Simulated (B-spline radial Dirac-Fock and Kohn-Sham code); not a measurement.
## X-ray scattering factor of Am⁵⁴⁺

System: the Am⁵⁴⁺ ion in the configuration 1s2 2s2 2p6 3s2 3p6 3d10 4s2 4p6 4d5.

These are calculated numbers from a radial finite-basis atomic code; the model is Dirac-Fock densities. f₀ is the Fourier transform of the spherical electron density, S the Waller-Hartree incoherent function, and s = sin θ/λ.

| s (Å⁻¹) | f₀ | S |
| --- | --- | --- |
| 0 | 41.000 | 0.000 |
| 0.05 | 40.969 | 0.027 |
| 0.1 | 40.876 | 0.109 |
| 0.15 | 40.722 | 0.243 |
| 0.2 | 40.508 | 0.430 |
| 0.25 | 40.236 | 0.665 |
| 0.3 | 39.907 | 0.948 |
| 0.35 | 39.525 | 1.273 |
| 0.4 | 39.091 | 1.639 |
| 0.45 | 38.609 | 2.041 |
| 0.5 | 38.083 | 2.474 |
| 0.6 | 36.911 | 3.421 |
| 0.7 | 35.606 | 4.446 |
| 0.8 | 34.201 | 5.519 |
| 0.9 | 32.729 | 6.613 |
| 1 | 31.222 | 7.708 |
| 1.1 | 29.710 | 8.788 |
| 1.2 | 28.219 | 9.842 |
| 1.4 | 25.384 | 11.851 |
| 1.6 | 22.844 | 13.719 |
| 1.8 | 20.654 | 15.449 |
| 2 | 18.815 | 17.045 |
| 2.5 | 15.439 | 20.465 |
| 3 | 13.065 | 23.144 |
| 3.5 | 11.081 | 25.300 |
| 4 | 9.333 | 27.127 |
| 5 | 6.756 | 30.106 |
| 6 | 5.387 | 32.373 |

f₀ starts at the number of electrons, 41, and has fallen to half at s ≈ 1.82 Å⁻¹. The sum of ⟨r²⟩ over the electrons is 1.685 bohr².
